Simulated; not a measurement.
Q: These are the eigenvalues of the occupied orbitals of an atom or ion with whole-number occupations (eV). Method: scalar-relativistic Kohn-Sham, SCAN, spin-polarised, spherical densities, finite nucleus; meta-GGA in the generalised Kohn-Sham scheme; Fermi nuclear charge, rms radius of each element as measured or else 0.836 A^(1/3) + 0.57 fm; computed with a radial shooting solver on a logarithmic mesh with Libxc functionals.

| orbital | eigenvalue |
|---|---|
| 1s up | -98670.55 |
| 1s down | -98670.52 |
| 2s up | -18005.62 |
| 2s down | -18005.60 |
| 2p up | -15269.51 |
| 2p down | -15269.49 |
| 3s up | -4434.867 |
| 3s down | -4434.850 |
| 3p up | -3657.360 |
| 3p down | -3657.339 |
| 3d up | -2909.422 |
| 3d down | -2909.398 |
| 4s up | -1069.116 |
| 4s down | -1069.092 |
| 4p up | -813.4668 |
| 4p down | -813.4460 |
| 4d up | -531.1078 |
| 4d down | -531.0774 |
| 4f up | -224.5752 |
| 4f down | -224.5310 |
| 5s up | -210.5981 |
| 5s down | -210.5800 |
| 5p down | -136.1597 |
| 5p up | -136.1460 |
| 5d up | -52.8911 |
| 5d down | -52.8072 |
| 6s up | -28.1638 |
| 6s down | -27.1634 |
| 6p up | -13.0920 |
| 6p down | -12.1369 |
| 7p up | -1.3471 |

Which element is it, and in what charge state? The configuration may be excited. Open shells, if any, are filled with parallel spins first.

A: Z = 86, radon, charge 0: Rn in [Hg] 6p5 7p1. The list shows which subshells hold electrons but not how many an open one holds; the 1s level, -3626.1 hartree, gives Z - s = 85.2 by -(Z - s)^2/2, which with screening and relativity narrows Z to a few neighbours, and the depths of the outer levels then fix element, charge and occupations together.

The calculation behind this needed 0.43 s of wall time on one thread (processor not recorded).
